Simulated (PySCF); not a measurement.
Molecular orbitals of AcP

r²SCAN at R = 2.528 Å; Ac ANO-RCC-VDZP, P ANO-RCC-VDZP; spin-free X2C with a Gaussian nucleus (PySCF 2.14). State: singlet, about 0.1 electrons in the 5f shell (Mulliken). Only the outer orbitals are listed, counted within each symmetry.

```csv
orbital,occ.,ε (eV),on Ac (%),main shells (%)
17σ,2,-40.85,99,99 Ac s
10π,2,-20.73,100,100 Ac p
10π,2,-20.73,100,100 Ac p
18σ,2,-20.58,93,93 Ac p
19σ,2,-11.39,16,84 P s
20σ,2,-4.17,44,"52 P p, 28 Ac s, 11 Ac d"
11π,2,-4.07,39,"60 P p, 36 Ac d"
11π,2,-4.07,39,"60 P p, 36 Ac d"
21σ,0,-2.86,90,"60 Ac s, 27 Ac d, 9 P p"
5δ,0,-1.80,100,99 Ac d
5δ,0,-1.80,100,99 Ac d
```

Which are the highest filled and the lowest empty level, where do they sit, and how wide is the gap?

Highest filled 11π at -4.07 eV (in %: 60 P p, 36 Ac d); lowest empty 21σ at -2.86 eV (in %: 60 Ac s, 27 Ac d, 9 P p); the gap at r²SCAN is 1.21 eV.

* bond order (Mayer): 3.14
* ⟨S²⟩: 0.000
* charge on Ac (Mulliken, basis-dependent): 0.39
* charge on Ac (Löwdin, basis-dependent): -0.04
* dipole moment (positive dipole means Ac(−)P(+)): -7.16 D

These are scalar-relativistic numbers at best; spin–orbit coupling would shift them, the dissociation energy most.
